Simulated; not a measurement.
Neutral protactinium inside a hard spherical wall (all orbitals vanish at R), configuration held at [Rn] 5f2 6d1 7s2 and not refilled when levels cross. All-electron calculation, scalar-relativistic Kohn-Sham, LDA (Slater exchange, Perdew-Wang correlation), spin-unpolarised, spherical densities, finite nucleus; Fermi nuclear charge, rms radius 5.6995 fm. Program: a radial shooting solver on a logarithmic mesh with Libxc functionals. Eigenvalues in eV, with the zero of energy where the potential of the charges vanishes at infinity; a dash marks a level that is unbound or too diffuse for the functional's potential to be trusted. A positive occupied level is held by the wall or, in an anion where self-interaction has pushed it up, behind a barrier. The pressure on the wall is -dE/dV.

[
 {"R (bohr)": "free", "E (hartree)": "-27176.9982", "kinetic (hartree)": "31769.393", "e(6p)": "-22.539", "e(7s)": "-4.313", "e(5f)": "-2.511", "e(6d)": "-2.507", "e(7p, empty)": "-1.240", "e(7d, empty)": "-", "pressure (GPa)": "0"},
 {"R (bohr)": "20", "E (hartree)": "-27176.9982", "kinetic (hartree)": "31769.393", "e(6p)": "-22.539", "e(7s)": "-4.313", "e(5f)": "-2.511", "e(6d)": "-2.507", "e(7p, empty)": "-1.239", "e(7d, empty)": "0.679", "pressure (GPa)": "< 0.0001"},
 {"R (bohr)": "15", "E (hartree)": "-27176.9981", "kinetic (hartree)": "31769.393", "e(6p)": "-22.536", "e(7s)": "-4.312", "e(5f)": "-2.509", "e(6d)": "-2.505", "e(7p, empty)": "-1.225", "e(7d, empty)": "1.127", "pressure (GPa)": "0.000174"},
 {"R (bohr)": "12", "E (hartree)": "-27176.9978", "kinetic (hartree)": "31769.397", "e(6p)": "-22.507", "e(7s)": "-4.289", "e(5f)": "-2.479", "e(6d)": "-2.479", "e(7p, empty)": "-1.134", "e(7d, empty)": "1.884", "pressure (GPa)": "0.00583"},
 {"R (bohr)": "6", "E (hartree)": "-27176.8555", "kinetic (hartree)": "31770.167", "e(6p)": "-19.978", "e(7s)": "-1.301", "e(5f)": "0.146", "e(6d)": "0.066", "e(7p, empty)": "4.366", "e(7d, empty)": "14.717", "pressure (GPa)": "9.39"},
 {"R (bohr)": "4", "E (hartree)": "-27175.6692", "kinetic (hartree)": "31775.273", "e(6p)": "-12.945", "e(7s)": "13.972", "e(5f)": "8.142", "e(6d)": "9.537", "e(7p, empty)": "27.248", "e(7d, empty)": "49.773", "pressure (GPa)": "251"},
 {"R (bohr)": "3", "E (hartree)": "-27171.3568", "kinetic (hartree)": "31792.307", "e(6p)": "2.236", "e(7s)": "54.569", "e(5f)": "24.083", "e(6d)": "31.787", "e(7p, empty)": "79.530", "e(7d, empty)": "116.85", "pressure (GPa)": "2370"},
 {"R (bohr)": "2.5", "E (hartree)": "-27163.6405", "kinetic (hartree)": "31819.996", "e(6p)": "24.046", "e(7s)": "112.39", "e(5f)": "43.118", "e(6d)": "63.242", "e(7p, empty)": "148.49", "e(7d, empty)": "198.78", "pressure (GPa)": "9200"},
 {"R (bohr)": "1.5", "E (hartree)": "-27054.6121", "kinetic (hartree)": "32163.940", "e(6p)": "274.52", "e(7s)": "644.08", "e(5f)": "192.23", "e(6d)": "370.76", "e(7p, empty)": "736.69", "e(7d, empty)": "834.84", "pressure (GPa)": "347000"}
]

Run times: 9 timed runs behind this took 0.15 to 0.18 s of wall time each (median 0.16 s), on one thread (processor not recorded).
